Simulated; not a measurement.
Values are calculated unless marked as measured or tabulated.
Task: These are the eigenvalues of the occupied orbitals of an atom or ion with whole-number occupations (eV). Code: a radial shooting solver on a logarithmic mesh with Libxc functionals. Model: Dirac Kohn-Sham, relativistic LDA (MacDonald-Vosko exchange, VWN5 correlation), spin-unpolarised, spherical densities, finite nucleus; Fermi nuclear charge, rms radius of each element as measured or else 0.836 A^(1/3) + 0.57 fm.

1s1/2: -127584.1
2s1/2: -24455.38
2p1/2: -23660.97
2p3/2: -19000.59
3s1/2: -6459.636
3p1/2: -6090.549
3p3/2: -5003.044
3d3/2: -4416.202
3d5/2: -4199.518
4s1/2: -1877.537
4p1/2: -1707.535
4p3/2: -1416.634
4d3/2: -1145.276
4d5/2: -1092.138
4f5/2: -733.4821
4f7/2: -719.0054
5s1/2: -619.0128
5p1/2: -549.5589
5p3/2: -473.7169
5d3/2: -369.3365
5d5/2: -357.1708
6s1/2: -269.0063
6p1/2: -242.4819

Which element is it, and in what charge state? The configuration may be excited.

Result: Z = 96, curium, charge +14: Cm14+ in [Hg] 6p(1/2: 2, 3/2: 0). The list shows which subshells hold electrons but not how many an open one holds; the 1s level, -4688.6 hartree, gives Z - s = 96.8 by -(Z - s)^2/2, which with screening and relativity narrows Z to a few neighbours, and the depths of the outer levels then fix element, charge and occupations together.

The run behind this needed 0.18 s on one thread (processor not recorded).
